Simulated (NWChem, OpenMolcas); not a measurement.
# How basis sets differ on C2H7AlO (SMILES [CH3][Al]([CH3])[OH])

C2H7AlO: 11 atoms, total charge 0, spin state singlet. As SMILES, `[CH3][Al]([CH3])[OH]`. Geometry: relaxed at PBE0-D4/def2-TZVP.

Each level gives the dipole moment (D). The values are calculated.

```csv
level,kind,program,value (D),CPU time
HF/ANO-RCC-MB (DKH2),Hartree–Fock,OpenMolcas,1.52,–
HF/STO-3G,Hartree–Fock,NWChem,1.08,2.7 s
HF/3-21G,Hartree–Fock,OpenMolcas,1.82,–
HF/ANO-S-VDZ (RICD fitting),Hartree–Fock,OpenMolcas,2.32,–
HF/cc-pVDZ,Hartree–Fock,OpenMolcas,1.51,–
```

The values span 1.08 to 2.32 D. Magnitudes only. Sets without polarisation functions give poor dipoles. CPU times are rough (shared hosts, several kinds of processor).

Hardware for the timed runs behind this: one thread of various AMD EPYC and Intel Xeon processors. The machines were shared with other jobs.
